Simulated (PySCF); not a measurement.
Someone meant to run HF/6-31G run with PySCF on C$_{5}$H$_{7}$FO$_{2}$ (SMILES C=C(F)C(=O)OCC), singlet, at a GFN2-xTB geometry.

PySCF was given this input:
```python
from pyscf import gto, scf

mol = gto.M(
    atom='''
C     5.31928332    0.19302112    0.39172550
C     2.97826935    0.63919877   -0.37112314
F     2.49008529    2.27925607   -2.25001167
C     0.70788938   -0.60068063    0.74846097
O     0.83044551   -2.11610861    2.44712441
O    -1.41246177    0.16392779   -0.34323394
C    -3.70747683   -0.91021089    0.58928902
C    -5.89043573    0.20237277   -0.89638452
H     5.63132338   -1.13056108    1.89871277
H     6.91673860    1.11922271   -0.45584622
H    -3.61107194   -2.96771928    0.37514427
H    -3.86575799   -0.48371671    2.60957179
H    -5.93292399    2.24250573   -0.66926059
H    -5.67950329   -0.22915564   -2.89258685
H    -7.65861936   -0.58864062   -0.21856096
''',
    basis='6-31g',
    verbose=4,
)

mf = scf.RHF(mol)
mf.kernel()
```

It wrote (shortened):

```
PySCF version 2.14.0

[INPUT] verbose = 4
[INPUT] num. atoms = 15
[INPUT] num. electrons = 62
[INPUT] charge = 0
[INPUT] spin (= nelec alpha-beta = 2S) = 0
[INPUT] symmetry False subgroup None
[INPUT] Mole.unit = angstrom
[INPUT] Symbol           X                Y                Z      unit          X                Y                Z       unit  Magmom
[...]
nuclear repulsion = 198.858650794573
number of shells = 54
number of NR pGTOs = 204
number of NR cGTOs = 86
basis = 6-31g
ecp = {}

******** <class 'pyscf.scf.hf.RHF'> ********
method = RHF
initial guess = minao
damping factor = 0
level_shift factor = 0
DIIS = <class 'pyscf.scf.diis.CDIIS'>
diis_start_cycle = 1
diis_space = 8
diis_damp = 0
SCF conv_tol = 1e-09
SCF conv_tol_grad = None
SCF max_cycles = 50
direct_scf = True
direct_scf_tol = 1e-13
Set gradient conv threshold to 3.16228e-05
Initial guess from minao.
init E= -436.495077998392
[...]
cycle= 1 E= -437.51236186815  delta_E= -1.02  |g|= 2.14  |ddm|= 2.76
[...]
cycle= 2 E= -415.538759364997  delta_E=   22  |g|= 6.16  |ddm|= 6.05
[...]
cycle= 3 E= -438.102099070335  delta_E= -22.6  |g|= 1.89  |ddm|= 5.02
[...]
cycle= 4 E= -431.397298913552  delta_E=  6.7  |g|= 3.64  |ddm|= 3.75
[...]
cycle= 5 E= -439.100251299983  delta_E= -7.7  |g|= 1.23  |ddm|= 3.11
[...]
cycle= 6 E= -439.611101159921  delta_E= -0.511  |g|= 0.479  |ddm|= 1.09
[...]
cycle= 7 E= -439.751892168156  delta_E= -0.141  |g|= 0.285  |ddm|= 0.654
[...]
cycle= 8 E= -439.809546491383  delta_E= -0.0577  |g|= 0.171  |ddm|= 0.355
[...]
cycle= 9 E= -439.861195125397  delta_E= -0.0516  |g|= 0.13  |ddm|= 0.435
[...]
cycle= 10 E= -439.889037936747  delta_E= -0.0278  |g|= 0.101  |ddm|= 0.316
[...]
cycle= 11 E= -439.912593280325  delta_E= -0.0236  |g|= 0.0863  |ddm|= 0.685
[...]
cycle= 12 E= -439.916075935226  delta_E= -0.00348  |g|= 0.042  |ddm|= 0.0995
[...]
cycle= 13 E= -439.918784508833  delta_E= -0.00271  |g|= 0.0311  |ddm|= 0.128
[...]
cycle= 14 E= -439.920639754798  delta_E= -0.00186  |g|= 0.0358  |ddm|= 0.196
[...]
cycle= 15 E= -439.92189422545  delta_E= -0.00125  |g|= 0.0106  |ddm|= 0.0798
[...]
cycle= 16 E= -439.922165436126  delta_E= -0.000271  |g|= 0.0105  |ddm|= 0.0463
[...]
cycle= 17 E= -439.922338131713  delta_E= -0.000173  |g|= 0.00733  |ddm|= 0.0324
[...]
cycle= 18 E= -439.92249892722  delta_E= -0.000161  |g|= 0.00711  |ddm|= 0.0278
[...]
cycle= 19 E= -439.922635685199  delta_E= -0.000137  |g|= 0.00597  |ddm|= 0.0237
[...]
[...]
[...]
cycle= 21 E= -439.923050297958  delta_E= -0.000201  |g|= 0.0046  |ddm|= 0.0504
[...]
cycle= 22 E= -439.923217617638  delta_E= -0.000167  |g|= 0.00399  |ddm|= 0.0481
[...]
cycle= 23 E= -439.923392004881  delta_E= -0.000174  |g|= 0.00315  |ddm|= 0.0646
[...]
cycle= 24 E= -439.923512459768  delta_E= -0.00012  |g|= 0.00213  |ddm|= 0.0657
[...]
cycle= 25 E= -439.923556522721  delta_E= -4.41e-05  |g|= 0.00149  |ddm|= 0.042
[...]
cycle= 26 E= -439.92356875512  delta_E= -1.22e-05  |g|= 0.00118  |ddm|= 0.0162
[...]
cycle= 27 E= -439.923577669427  delta_E= -8.91e-06  |g|= 0.000872  |ddm|= 0.0142
[...]
cycle= 28 E= -439.923581843381  delta_E= -4.17e-06  |g|= 0.000707  |ddm|= 0.00836
[...]
cycle= 29 E= -439.923584647116  delta_E= -2.8e-06  |g|= 0.000564  |ddm|= 0.00647
[...]
cycle= 30 E= -439.923586798882  delta_E= -2.15e-06  |g|= 0.000562  |ddm|= 0.0068
[...]
cycle= 31 E= -439.923587886242  delta_E= -1.09e-06  |g|= 0.000367  |ddm|= 0.00366
[...]
cycle= 32 E= -439.923588669127  delta_E= -7.83e-07  |g|= 0.000238  |ddm|= 0.00433
[...]
cycle= 33 E= -439.923588945933  delta_E= -2.77e-07  |g|= 0.000177  |ddm|= 0.00238
[...]
cycle= 34 E= -439.923589087205  delta_E= -1.41e-07  |g|= 0.000128  |ddm|= 0.00186
[...]
cycle= 35 E= -439.923589131402  delta_E= -4.42e-08  |g|= 0.000104  |ddm|= 0.000813
[...]
cycle= 36 E= -439.923589165991  delta_E= -3.46e-08  |g|= 0.0001  |ddm|= 0.000878
[...]
cycle= 37 E= -439.923589191006  delta_E= -2.5e-08  |g|= 7.09e-05  |ddm|= 0.000574
[...]
cycle= 38 E= -439.923589206885  delta_E= -1.59e-08  |g|= 5.89e-05  |ddm|= 0.000416
[...]
cycle= 39 E= -439.923589219951  delta_E= -1.31e-08  |g|= 5.48e-05  |ddm|= 0.000289
[...]
cycle= 40 E= -439.923589238664  delta_E= -1.87e-08  |g|= 5.21e-05  |ddm|= 0.000492
[...]
cycle= 41 E= -439.923589250695  delta_E= -1.2e-08  |g|= 4.04e-05  |ddm|= 0.00032
[...]
cycle= 42 E= -439.923589265693  delta_E= -1.5e-08  |g|= 3.19e-05  |ddm|= 0.000494
[...]
cycle= 43 E= -439.923589279992  delta_E= -1.43e-08  |g|= 2.41e-05  |ddm|= 0.000689
[...]
cycle= 44 E= -439.923589283978  delta_E= -3.99e-09  |g|= 1.74e-05  |ddm|= 0.00034
[...]
cycle= 45 E= -439.923589285642  delta_E= -1.66e-09  |g|= 1.37e-05  |ddm|= 0.00018
[...]
cycle= 46 E= -439.923589286644  delta_E= -1e-09  |g|= 1.02e-05  |ddm|= 0.000176
[...]
cycle= 47 E= -439.923589287116  delta_E= -4.72e-10  |g|= 7.44e-06  |ddm|= 8.53e-05
[...]
Extra cycle  E= -439.923589287188  delta_E= -7.23e-11  |g|= 6.84e-06  |ddm|= 1.34e-05
converged SCF energy = -439.923589287188
```

Task: Diagnose this run.

Result: Coordinates in bohr were typed where the program reads ångström. The run ends without an error, but with the wrong result: -439.92359 Eh against -442.37651 Eh for the correct input (2.45 Eh). Signs: nuclear repulsion 198.86 Eh in place of 375.79 Eh. Mend: convert the coordinates to ångström or declare the unit.
```diff
     atom='''
-C     5.31928332    0.19302112    0.39172550
-C     2.97826935    0.63919877   -0.37112314
-F     2.49008529    2.27925607   -2.25001167
-C     0.70788938   -0.60068063    0.74846097
-O     0.83044551   -2.11610861    2.44712441
-O    -1.41246177    0.16392779   -0.34323394
-C    -3.70747683   -0.91021089    0.58928902
-C    -5.89043573    0.20237277   -0.89638452
-H     5.63132338   -1.13056108    1.89871277
-H     6.91673860    1.11922271   -0.45584622
-H    -3.61107194   -2.96771928    0.37514427
-H    -3.86575799   -0.48371671    2.60957179
-H    -5.93292399    2.24250573   -0.66926059
-H    -5.67950329   -0.22915564   -2.89258685
-H    -7.65861936   -0.58864062   -0.21856096
+C     2.81484351    0.10214238    0.20729221
+C     1.57603227    0.33824942   -0.19638991
+F     1.31769639    1.20613037   -1.19065490
+C     0.37459893   -0.31786650    0.39606849
+O     0.43945284   -1.11979645    1.29496247
+O    -0.74744258    0.08674685   -0.18163158
+C    -1.96191225   -0.48166286    0.31183832
+C    -3.11708435    0.10709106   -0.47434626
+H     2.97996800   -0.59826716    1.00475553
+H     3.66018044    0.59226715   -0.24122343
+H    -1.91089698   -1.57044941    0.19851780
+H    -2.04567103   -0.25597186    1.38092592
+H    -3.13956817    1.18668293   -0.35415745
+H    -3.00546371   -0.12126394   -1.53069104
+H    -4.05276683   -0.31149520   -0.11565748
 ''',
```
